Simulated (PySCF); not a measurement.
What settings do to a single point of [Gd(NO3)]2+

The sound run of [Gd(NO3)]2+ (singlet in the valence; each metal's 4f electrons, 7 of them, lie in its core potential, out of spins and levels) uses PySCF 2.14.0, RKS TPSS, Gd lcecp-1-SVP with ECP53, O def2-SVP, N def2-SVP; non-relativistic Hamiltonian with scalar-relativistic core potentials where named; density fitting; no spin-orbit coupling, grid (50, 194), threshold 1e-8 Eh and 55 cycles, at the relaxed geometry:

```xyz
5

Gd    0.0000    0.0000   -0.5679
O     1.0942    0.0000    1.3122
O    -1.0942    0.0000    1.3122
N     0.0000    0.0000    2.1090
O     0.0000    0.0000    3.2691
```

There Gd1 has a Mulliken charge of 1.95 e and the dipole about the centre of mass is 5.81 D. Each run below changes one thing and starts from free metal ions and neutral atoms unless it says otherwise; with 55 cycles, smearing, a level shift and second-order steps follow where DIIS fails, and their cycles count. Energy shifts count from the sound run. On f atoms grids over 110 angular points are at least (60, 302).

```json
{"change": "N4 put 0.8 Å from Gd1, limit 66 cycles", "outcome": "not converged", "cycles": "66", "energy shift (eV)": "–", "largest force component (eV/Å)": "–", "charge on Gd1 (e)": "–", "dipole about the centre of mass (D)": "–"}
{"change": "charge changed by +1, spin kept, limit 90 cycles", "outcome": "refused", "cycles": "–", "energy shift (eV)": "–", "largest force component (eV/Å)": "–", "charge on Gd1 (e)": "–", "dipole about the centre of mass (D)": "–"}
{"change": "threshold 0.001", "outcome": "converged", "cycles": "8", "energy shift (eV)": "0.0004", "largest force component (eV/Å)": "0.04", "charge on Gd1 (e)": "1.95", "dipole about the centre of mass (D)": "5.82"}
{"change": "grid (40, 110)", "outcome": "converged", "cycles": "11", "energy shift (eV)": "0.0254", "largest force component (eV/Å)": "0.30", "charge on Gd1 (e)": "1.95", "dipole about the centre of mass (D)": "5.80"}
```

How does the run with this change end: start from a density of up to 30 smeared cycles (not counted)?

outcome converged, cycles 8, energy shift (eV) 0.0000, largest force component (eV/Å) 0.01, charge on Gd1 (e) 1.95, dipole about the centre of mass (D) 5.81.

Forces carry noise of the integration grid, about 0.01 to 0.03 eV/Å.

No frequency check is given that shows the relaxed geometry to be a minimum. An lcecp potential fixes the number of 4f electrons, so in runs with it no electron can move into or out of that shell.

Cost: 6 of the runs behind this (PySCF; inputs of 5 atoms; 1 unconverged or failed) lasted 3.7 to 28 s of wall time each (median 10 s), on 2 threads of Arm Neoverse V1. The hosts were shared with other jobs, which can slow a run.
